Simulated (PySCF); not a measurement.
Compound: C6H8OSSi.
Numbering: `[SiH3:1][O:2]/[CH:3]=[CH:4]\[c:5]1[cH:6][cH:7][cH:8][s:9]1` (hydrogens: H10, H11, H12 on Si1; H13 on C3; H14 on C4; H15 on C6; H16 on C7; H17 on C8)

Computed with PySCF at PBE0/pcSseg-1 and B3LYP/def2-SVPD, non-relativistic, on one gas-phase PBE0-D3(BJ)/def2-SVP geometry that isn't relaxed in the solvent. The solvent is an IEF-PCM continuum (Bondi radii, 1.10 Å for H, scaled by 1.2). Only the electrostatic response of the medium enters.

Gas phase at PBE0/pcSseg-1: HOMO -5.81 eV, LUMO -0.84 eV, dipole 1.56 D.

Task: What does the continuum do to the energy, the frontier levels and the dipole at PBE0/pcSseg-1 in cyclohexane and dichloromethane?

Result: 
```
        solvent      ε  E(solvent) − E(gas) (kcal/mol)  polarisation term (kcal/mol)  distortion of the solute (kcal/mol)  HOMO (eV)  LUMO (eV)  dipole (D)
    cyclohexane  2.017                           -1.84                         -1.94                                 0.10      -5.84      -0.87        1.75
dichloromethane   8.93                           -4.28                         -4.85                                 0.57      -5.92      -0.96        1.97
```

The first energy column is the sum of the next two and covers electrostatics alone. From cyclohexane to dichloromethane the lowering changes by a factor 2.32, Onsager's factor (ε − 1)/(2ε + 1) by 2.08 and ε itself by 4.4.

Task: Which radius a makes the point-dipole formula ΔE = −[(ε − 1)/(2ε + 1)]·μ²/a³ give the value in dichloromethane, with the gas-phase dipole?

Result: μ = 0.612 au and |ΔE| = 0.00682 Eh give a = 1.51 Å; the farthest nucleus lies 4.34 Å from the centroid of the nuclei, so such a sphere wouldn't even hold the nuclei. The formula assumes a rigid point dipole at the centre of a sphere.

Task: Which Hirshfeld charges (PBE0/pcSseg-1) respond most in cyclohexane (means over atoms taken as equivalent)?

Result: 
| atoms | environment | gas (e) | solvent (e) | change |
| --- | --- | --- | --- | --- |
| S9 | thiophene-type sulfur | +0.099 | +0.091 | -0.008 |
| H13 | vinylic hydrogen | +0.051 | +0.056 | +0.005 |
| C4 | alkene CH carbon | -0.091 | -0.095 | -0.004 |
| C5 | substituted aromatic carbon | -0.036 | -0.039 | -0.003 |
| H17 | aromatic hydrogen | +0.053 | +0.056 | +0.003 |
| H15 | aromatic hydrogen | +0.051 | +0.054 | +0.003 |
| C6 | aromatic CH carbon | -0.080 | -0.083 | -0.003 |
| H14 | vinylic hydrogen | +0.053 | +0.056 | +0.003 |
| H16 | aromatic hydrogen | +0.053 | +0.056 | +0.003 |
| C8 | aromatic CH next to a ring sulfur | -0.092 | -0.094 | -0.002 |
| C7 | aromatic CH carbon | -0.079 | -0.081 | -0.002 |
| Si1 | oxygen-bound silicon | +0.400 | +0.402 | +0.002 |

Task: How do the nuclear quadrupole coupling constants eQVzz/h respond in cyclohexane?

Result: 
```tsv
nucleus	Q (barn)	gas (MHz)	solvent (MHz)	η gas	η solvent
17O at O2	-0.0256	-9.51	-9.48	0.16	0.15
33S at S9	-0.06781	-29.92	-29.78	0.57	0.56
```

Gas phase at B3LYP/def2-SVPD: HOMO -5.64 eV, LUMO -1.07 eV, dipole 1.32 D.

Task: What does the continuum do to the energy, the frontier levels and the dipole at B3LYP/def2-SVPD in cyclohexane?

Result: 
| solvent | ε | E(solvent) − E(gas) (kcal/mol) | polarisation term (kcal/mol) | distortion of the solute (kcal/mol) | HOMO (eV) | LUMO (eV) | dipole (D) |
| --- | --- | --- | --- | --- | --- | --- | --- |
| cyclohexane | 2.017 | -1.45 | -1.54 | 0.09 | -5.65 | -1.08 | 1.50 |

Task: How does the static polarisability (B3LYP/def2-SVPD, frozen core, with the continuum's full static response) change?

Result: 
```json
{"medium": "gas", "isotropic (au)": "128.5", "principal values (au)": "79.5, 122.7, 183.3", "⟨r²⟩ of the electrons (bohr²)": "2037.9"}
{"medium": "cyclohexane", "isotropic (au)": "146.6", "principal values (au)": "89.2, 141.2, 209.3", "⟨r²⟩ of the electrons (bohr²)": "2036.8"}
```

The isotropic value in cyclohexane is 1.14 times the gas-phase one; no cavity-field correction is applied. ⟨r²⟩ is taken about the centre of nuclear charge.

The values belong to the conformer `[SiH3:1][O:2]/[CH:3]=[CH:4]\[c:5]1[cH:6][cH:7][cH:8][s:9]1`: Si1–O2–C3–C4 -179°, C3–C4–C5–C6 180°.

Wall-clock times with 17 atoms in the input: PBE0/pcSseg-1 NMR shielding (3 runs), 43 to 62 s each; TDDFT B3LYP/def2-SVPD (2 runs), 67 s to 3 min each. They ran on one thread of Arm Neoverse V1. Each time covers all that its run computed. The hosts were shared, so the times are rough.
